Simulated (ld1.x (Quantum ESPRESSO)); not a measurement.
Reading a pseudo-wave (U)

Columns: radius, all-electron u(r) and pseudo u(r) of the 6s shell (level -50.63 eV) of uranium in the configuration [Xe] 4f14 5d10 5f2 6s2 6p6 6d2 7s2 7p0; PBE, scalar-relativistic, TM scheme, ld1.x (Quantum ESPRESSO) 7.5.

```tsv
r (bohr)	all-electron	pseudo
0.180	-0.1285	-0.0402
0.360	0.0110	-0.0995
0.540	0.5662	-0.2025
0.720	0.1987	-0.3757
0.900	-0.4053	-0.6177
1.080	-0.8225	-0.8596
1.260	-0.9946	-0.9963
1.440	-0.9910	-0.9910
1.620	-0.8908	-0.8908
1.800	-0.7517	-0.7517
1.980	-0.6083	-0.6083
2.160	-0.4781	-0.4781
2.340	-0.3680	-0.3680
2.520	-0.2790	-0.2790
2.700	-0.2090	-0.2090
2.880	-0.1553	-0.1553
3.060	-0.1145	-0.1145
3.240	-0.0841	-0.0841
3.420	-0.0614	-0.0614
3.600	-0.0447	-0.0447
3.780	-0.0324	-0.0324
3.960	-0.0235	-0.0235
4.140	-0.0170	-0.0170
4.320	-0.0122	-0.0122
4.500	-0.0088	-0.0088
4.680	-0.0063	-0.0063
```

(1) How many radial nodes do the two functions have?

(2) At about which radius was the pseudo-wave matched?

(3) Is the pseudo-wave norm-conserving?

## Answers

(1) The all-electron 6s function has n − l − 1 = 5 (the table is too coarse to show those close to the nucleus); the pseudo-wave has 0, since the states of the same l below it are removed with the core.

(2) 1.50 bohr, where the columns begin to agree (steps of 0.18 bohr).

(3) Yes: the TM scheme keeps the norm inside the radius equal to the all-electron one, which fixes the energy derivative of the logarithmic derivative at the level.

Cost: the run behind this took 4.2 s on one thread (processor not recorded).
